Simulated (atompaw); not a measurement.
# Cutoff test, In (Z = 49), PAW (atompaw)

| Item | Value |
| --- | --- |
| Element | indium |
| Generator | atompaw 4.2.0.5 |
| Type | PAW |
| Functional | PBE |
| Relativity | non-relativistic |
| Frozen core | [Ar] 3d10 |
| Valence charge | 21 |
| Reference configuration | 4s2 4p6 4d10 5s1 5p2 |
| Partial waves | 4s (bound): rc 1.05 bohr; 5s (bound): rc 1.85 bohr; 4p (bound): rc 1.30 bohr; 5p (bound): rc 1.55 bohr; 4d (bound): rc 1.85 bohr; 4d channel at -1 Ry: rc 1.85 bohr |
| Local potential | ultrasoft scheme with l = 3 at 1 Ry, radius 1.60 bohr |
| Core correction | smooth core density matched at 1.40 bohr |
| Augmentation charge | sinc compensation charge, radius 1.55 bohr; PAW radius 1.85 bohr; waves and projectors: custom polynom gramschmidtortho |

The pseudo-atom Hamiltonian at the reference potential is diagonalised in spherical Bessel functions j_l(qr) that vanish at 20 bohr, with q² up to the cutoff. All-electron valence levels (Ry): 4s -8.2547, 5s -0.6252, 4p -5.7085, 5p -0.2377, 4d -1.5603.

How do the lowest levels (Ry) of each channel move with the cutoff, and are there ghosts?

```csv
cutoff (Ry),s #1,s #2,s #3,p #1,p #2,p #3,d #1,d #2,f #1,Σ f·Δε (mRy)
8,-7.1146,-0.5640,-0.0269,-1.5200,-0.0594,0.0552,-0.1471,0.0505,0.0988,41961.2
12,-8.0143,-0.6182,-0.0321,-2.6273,-0.1256,0.0357,-0.8451,0.0399,0.0988,26351.2
18,-8.1970,-0.6249,-0.0328,-4.5675,-0.2123,0.0221,-1.4640,0.0370,0.0988,7975.7
25,-8.2004,-0.6250,-0.0329,-5.5017,-0.2357,0.0194,-1.5521,0.0366,0.0988,1435.4
35,-8.2214,-0.6252,-0.0329,-5.6966,-0.2375,0.0192,-1.5578,0.0366,0.0988,163.3
45,-8.2434,-0.6252,-0.0329,-5.7065,-0.2376,0.0192,-1.5595,0.0366,0.0988,42.6
55,-8.2525,-0.6252,-0.0329,-5.7066,-0.2377,0.0192,-1.5601,0.0366,0.0988,17.6
70,-8.2537,-0.6252,-0.0329,-5.7079,-0.2377,0.0192,-1.5602,0.0366,0.0988,6.6
90,-8.2541,-0.6252,-0.0329,-5.7085,-0.2377,0.0192,-1.5602,0.0366,0.0988,2.0
110,-8.2546,-0.6252,-0.0329,-5.7085,-0.2377,0.0192,-1.5602,0.0366,0.0988,0.8
140,-8.2546,-0.6252,-0.0329,-5.7085,-0.2377,0.0192,-1.5602,0.0366,0.0988,0.2
400,-8.2547,-0.6252,-0.0329,-5.7085,-0.2377,0.0192,-1.5602,0.0366,0.0988,0.0
```

Result: no extra level below or beside the all-electron valence levels (s, p, d, f tested); 10 mRy is reached at 70 Ry and 1 mRy at 110 Ry.

Run time: the atompaw run behind this took 0.6 s on one thread (processor not recorded).
